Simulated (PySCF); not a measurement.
Structure problem from calculated spectra and properties.

Formula: C3H4O2SSi.

* 1H NMR: chemical shifts (computed TMS as zero) by class: 6.74 (1 H), 4.39 (3 H) ppm [GIAO PBE0/pcSseg-1]
* Rotational structure: rotational constants A, B, C: 4.955, 1.168, 0.956 GHz [GFN2-xTB]
* 13C NMR: chemical shifts (computed TMS as zero) by class: 175.4 (1 C), 145.2 (1 C), 120.6 (1 C) ppm [GIAO PBE0/pcSseg-1]
* NMR, other nuclei: isotropic shieldings of nuclei other than C and H, by class: -80 (1 O), 45 (1 O), 430 (1 Si), 358 (1 S) ppm [GIAO PBE0/pcSseg-1]
* UV, first state: lowest singlet excitation: 5.14 eV (241 nm, f = 0.000) [TDDFT B3LYP/def2-SVPD]
* Polarisability: 85.9 au [B3LYP/def2-SVPD]

Gas-phase values; electronic properties from PySCF, density fitting. Levels stand in brackets. Geometry: GFN2-xTB; no solvent, vibrations or thermal averaging. Each NMR value is the plain mean over a class of atoms that symmetry, rotation or inversion makes alike.

Question: Give a SMILES that accounts for the data.

Answer: Numbering: `[O:1]=[c:2]1[o:3][cH:4][c:5]([SiH3:6])[s:7]1`. Its formula, C3H4O2SSi, gives 3 degrees of unsaturation: 1 ring and 2 π bonds in the structure found (Kekulé form). 3 carbons fall into 3 classes; from least to most shielded: ring carbonyl carbon [C2] (175.4 ppm), unsaturated ring CH carbon [C4] (145.2 ppm), unsaturated ring carbon [C5] (120.6 ppm). Hydrogen classes from least to most shielded: 1 H on an unsaturated ring CH carbon, C4 (6.74 ppm), 3 H on an SiH3 silicon, Si6 (4.39 ppm). The other shieldings belong to: -80 ppm, carbonyl oxygen [O1]; 45 ppm, ring oxygen [O3]; 430 ppm, SiH3 silicon [Si6]; 358 ppm, ring sulfur [S7]. S1 is mainly HOMO→LUMO+1 (weight 0.93); the largest Löwdin shares of the orbital it empties are 0.30 on the ring sulfur, 0.20 on the unsaturated ring CH carbon, 0.19 on the unsaturated ring carbon and 0.14 on the carbonyl oxygen, of the orbital it fills 0.46 on the ring sulfur, 0.15 on the SiH3 silicon, 0.10 on the ring carbonyl carbon and 0.09 on the unsaturated ring carbon. The optimised geometry has point group Cs and is an asymmetric top. Structure: `O=c1sc([SiH3])co1`. Computed isomers that give other values at the same levels: `O=C1CS[SiH2]C1=O` (13C chemical shifts (computed TMS as zero) by class: 252.4 (1 C), 213.8 (1 C), 26.0 (1 C) ppm); `O=C[Si@@H]1CC(=S)O1` (13C chemical shifts (computed TMS as zero) by class: 240.0 (1 C), 226.3 (1 C), 42.0 (1 C) ppm); `O=C=CS[SiH2]C=O` (13C chemical shifts (computed TMS as zero) by class: 238.3 (1 C), 194.3 (1 C), 14.2 (1 C) ppm). The assignments are read from this structure; whether some other isomer fits the data as well wasn't checked.

Wall-clock times with 11 atoms in the input: PBE0/pcSseg-1 NMR shielding (4 runs), 55 to 79 s each; TDDFT B3LYP/def2-SVPD, 80 s. They ran on one thread of Intel Xeon at 2.5 GHz. The times give a sense of scale, and aren't a controlled comparison. The hosts were shared with other jobs, which can slow a run.
